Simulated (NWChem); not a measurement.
Species: BH₄SCl; SMILES of its parts ClB.S

```xyz
7

B      0.9567     0.1633     0.0000
H      1.5778     0.0106    -1.0309
H      1.5778     0.0106     1.0309
Cl    -0.2108     1.5643     0.0000
S     -0.1427    -1.5547     0.0000
H     -1.0366    -1.2781     0.9786
H     -1.0366    -1.2781    -0.9786
```
Atoms are numbered in this order, from 1.

Computed with NWChem. Pople sets run with spherical d functions. All runs use the structure optimised with PBE0/def2-SVP. Ions are spin-unrestricted doublets at the neutral geometry; other ion states weren't tried.

```
level                 vertical ionisation energy, ΔSCF (eV)  −ε(HOMO) (eV)  ΔSCF minus −ε(HOMO) (eV)
--------------------  -------------------------------------  -------------  ------------------------
B3LYP/6-31+G*                                         10.08           7.49                      2.59
CAM-B3LYP/6-31+G*                                         ?              ?                         ?
Hartree-Fock/6-31+G*                                   9.58          10.98                     -1.40
```

Problem. Complete the blanks.

Solution. 
- CAM-B3LYP/6-31+G*, vertical ionisation energy, ΔSCF (eV): 10.22
- CAM-B3LYP/6-31+G*, −ε(HOMO) (eV): 9.09
- CAM-B3LYP/6-31+G*, ΔSCF minus −ε(HOMO) (eV): 1.13
